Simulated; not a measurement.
F2Si, septet, restricted open-shell, at a GFN2-xTB geometry of the triplet (a higher spin typed on purpose: the ground state is a closed-shell singlet, so this is an excited state).

The input:
Input:
```yaml
crystal:
  periodic: [false, false, false]
  atoms:
    - {symbol: Si, position_ang: [-0.03269801, -0.01543688, 0.55306998]}
    - {symbol: F, position_ang: [1.10572363, -0.70625359, -0.38634522]}
    - {symbol: F, position_ang: [-1.05486006, 0.73026650, -0.47398585]}
basis:
  gaussian:
    orbitals: 3-21G.json
hamiltonian:
  xc: cam_b3lyp
magnetization: {spin_polarized: false, initial_magnetization: 6}
```
The basis file holds 3-21G in the JSON format of the Basis Set Exchange.

Task: What does this run give for the number of basis functions and the total energy?

Result: 
The number of basis functions is 31. The total energy is -485.7127 Eh.
